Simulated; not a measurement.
Results of a calculation; reference values are marked as such.
Charge is removed step by step from the 5s1/2 level of Fr, starting from [Rn] 7s1. Code: a radial shooting solver on a logarithmic mesh with Libxc functionals. Model: Dirac Kohn-Sham, PBE, spin-unpolarised, spherical densities, point nucleus.

[
 {"removed (e)": "0", "E - E(0) (eV)": "0.000", "eigenvalue (eV)": "-220.74", "E minus straight line (eV)": "0.000"},
 {"removed (e)": "0.125", "E - E(0) (eV)": "27.733", "eigenvalue (eV)": "-222.99", "E minus straight line (eV)": "-1.020"},
 {"removed (e)": "0.25", "E - E(0) (eV)": "55.750", "eigenvalue (eV)": "-225.28", "E minus straight line (eV)": "-1.756"},
 {"removed (e)": "0.375", "E - E(0) (eV)": "84.054", "eigenvalue (eV)": "-227.60", "E minus straight line (eV)": "-2.204"},
 {"removed (e)": "0.5", "E - E(0) (eV)": "112.65", "eigenvalue (eV)": "-229.95", "E minus straight line (eV)": "-2.361"},
 {"removed (e)": "0.625", "E - E(0) (eV)": "141.54", "eigenvalue (eV)": "-232.32", "E minus straight line (eV)": "-2.222"},
 {"removed (e)": "0.75", "E - E(0) (eV)": "170.73", "eigenvalue (eV)": "-234.73", "E minus straight line (eV)": "-1.784"},
 {"removed (e)": "0.875", "E - E(0) (eV)": "200.22", "eigenvalue (eV)": "-237.15", "E minus straight line (eV)": "-1.045"},
 {"removed (e)": "1", "E - E(0) (eV)": "230.02", "eigenvalue (eV)": "-239.61", "E minus straight line (eV)": "0.000"}
]

Removing the whole electron costs 230.02 eV by Delta-SCF, against 220.74 eV from minus the eigenvalue at the starting occupation. Slater's transition state (half an electron removed) gives 229.95 eV. Integrating minus the eigenvalue over the occupation (Janak's theorem) gives 230.02 eV. The mean slope of the eigenvalue, de/dn, is 18.9 eV per electron.

Timing: 9 timed runs behind this needed 0.28 to 0.34 s of wall time each (median 0.3 s), on one thread (processor not recorded).
